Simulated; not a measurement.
Values are calculated unless marked as measured or tabulated.
Minus the highest occupied eigenvalue as an estimate of the ionisation energy, Ge20+ to Ge31+. The LB94 potential has the -1/r tail that LDA and GGA lack but no energy functional. Level of theory: Dirac Kohn-Sham, LB94 model potential, spin-unpolarised, spherical densities, finite nucleus; open shells fill j = l - 1/2 first; Fermi nuclear charge, rms radius 4.0742 fm (a radial shooting solver on a logarithmic mesh with Libxc functionals).

species  configuration   HOMO  -e(HOMO) (eV)  <r> (bohr)  IE, NIST (eV)       kind
Ge20+         [Ne] 3s2  3s1/2         839.33       0.516            837  semi-emp.
Ge21+         [Ne] 3s1  3s1/2         884.77       0.509         880.44  semi-emp.
Ge22+             [Ne]  2p3/2         2159.5       0.181         2178.2       exp.
Ge23+     [He] 2s2 2p5  2p3/2         2287.0       0.178           2304  semi-emp.
Ge24+     [He] 2s2 2p4  2p3/2         2417.0       0.175           2439  semi-emp.
Ge25+     [He] 2s2 2p3  2p3/2         2549.5       0.173           2575  semi-emp.
Ge26+     [He] 2s2 2p2  2p1/2         2722.6       0.167           2737  semi-emp.
Ge27+     [He] 2s2 2p1  2p1/2         2861.3       0.165           2882  semi-emp.
Ge28+         [He] 2s2  2s1/2         3064.3       0.193           3074  semi-emp.
Ge29+         [He] 2s1  2s1/2         3182.6       0.191         3194.3     theory
Ge30+             [He]  1s1/2        13505.1      0.0466        13557.4     theory
Ge31+              1s1  1s1/2        13987.8      0.0462        14119.4     theory

Reference values: NIST Atomic Spectra Database (exp. = measured, semi-emp. = semi-empirical, theory = theoretical value adopted there). Spin polarisation and multiplet splitting are left out.

Beside tabulated values, note that spin-unpolarised runs miss the spin-polarisation part of the exchange energy of open shells.

Time and hardware: 12 timed runs behind this needed 0.01 to 0.05 s of wall time each (median 0.04 s), on one thread (processor not recorded).
